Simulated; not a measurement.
Reactions of CH$_{9}$NOSi$_{2}$, SMILES `C[SiH2][SiH](N)O`.

Calculated with an electronic-structure code (gas phase, PBE0-D4/def2-TZVP geometries, no zero-point term in ΔE). CCSD(T)/CBS adds triple-zeta CCSD(T) − MP2 to the extrapolated MP2 energy (def2 sets, frozen cores). This one scheme is used for every species. Functionals use def2-TZVPP. B3LYP here is the variant with VWN-RPA as its local correlation; programs differ in this. Elements past krypton have def2 core potentials. For Ge, Sn outer-core shells are correlated without core-valence functions, which leaves a few kJ/mol of doubt a bond. Scalar relativity is left out up to krypton. Each species was taken in one conformer, which may not be the lowest.

```
                                                                                           reaction  MP2/CBS(def2) (kJ/mol)  ωB97M-V (kJ/mol)  B3LYP-D4 (kJ/mol)  B2PLYP (kJ/mol)  CCSD(T)/CBS(def2) (kJ/mol)
                           `C[SiH2][SiH](N)O` + `N[SiH](O)O` → `N[Si@H](O)O[Si@@H](N)O` + `C[SiH3]`                    -157              -157               -153             -155                        -153
`C[SiH2][SiH](N)O` + `[CH3][AlH][O][SiH2][SiH3]` → `[CH3][AlH][O][SiH2]C` + `N[SiH](O)[SiH2][SiH3]`                     -24               -23                -20              -23                         -23
         `C[SiH2][SiH](N)O` + `N[SiH](Cl)[GeH2][F]` → `C[SiH2][GeH2][F]` + `N[Si@H](Cl)[Si@@H](N)O`                     -12               -13                -13              -10                         -11
                      `C[SiH2][SiH](N)O` + `[SiH3][SiH2]BS` → `N[SiH](O)[SiH2][SiH3]` + `C[SiH2]BS`                       0                 0                  0                0                          -1
                                                `C[SiH2][SiH](N)O` + NH₃ → `N[SiH2][SiH](N)O` + CH₄                     -45               -44                -47              -46                         -43
                                                `C[SiH2][SiH](N)O` + H–F → `N[SiH](O)F` + `C[SiH3]`                    -177              -181               -174             -185                        -173
                                      `C[SiH2][SiH](N)O` + `[SnH4]` → `N[SiH](O)[SnH3]` + `C[SiH3]`                     -34               -24                -23              -26                         -28
                                  `C[SiH2][SiH](N)O` + `N[SiH2]N` → `N[SiH2]N[SiH](N)O` + `C[SiH3]`                    -109              -108               -102             -103                        -103
```

Largest T1 diagnostic: 0.016, for `[SiH3][SiH2]BS`.

Wall-clock times of runs on species here (2 to 15 atoms): PBE0-D4/def2-TZVPP single point (21 runs), 0.15 to 14 s each on 2 to 4 threads, plus one NVIDIA H100 GPU for 4 of the runs; B3LYP-D4/def2-TZVPP single point (21 runs), 0.25 to 12 s each on 2 to 4 threads, plus one NVIDIA H100 GPU for 4 of the runs; CCSD(T)/def2-TZVPP single point (21 runs), 0.25 s to 18 min each on 2 to 4 threads, plus one NVIDIA H100 GPU for 7 of the runs; PBE0-D4/def2-TZVP vibrational analysis (11 runs), 1.2 s to 2.4 min each on 2 to 4 threads. They ran on various AMD EPYC, Arm Neoverse and Intel Xeon processors (where recorded). Some hosts and some GPUs were shared, so the times are rough. The program was a development build.
